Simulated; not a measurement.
All-electron atom: F3.25+ in [He] 2s2 2p(up 1.75, down 0) (fractional occupations, a model configuration).

Method: scalar-relativistic Kohn-Sham, SCAN, spin-polarised, spherical densities, finite nucleus; meta-GGA in the generalised Kohn-Sham scheme; Fermi nuclear charge, rms radius 2.8976 fm; computed with a radial shooting solver on a logarithmic mesh with Libxc functionals.

Energy parts (Ry):
total: -189.63982
kinetic: 189.69550
electron-nucleus: -422.06185
Hartree: 59.38621
exchange-correlation: -16.65969

Orbitals (lengths in bohr, moments of r in powers of bohr):
| orbital | occ. | eigenvalue (Ry) | <1/r> |
|---|---|---|---|
| 1s up | 1 | -55.65361 | 8.635 |
| 1s down | 1 | -55.45088 | 8.663 |
| 2s up | 1 | -7.47152 | 1.700 |
| 2s down | 1 | -6.96216 | 1.645 |
| 2p up | 1.75 | -6.03504 | 1.602 |

The highest occupied level is 2p up at -82.111 eV. The spin density at the nucleus is 0.016 e/bohr^3 (1s -1.275, 2s 1.291).

Empty levels of this run are not shown, since the potential may be unsettled where no density lies.

Time and hardware: the run behind this needed 1.2 s on one thread (processor not recorded).
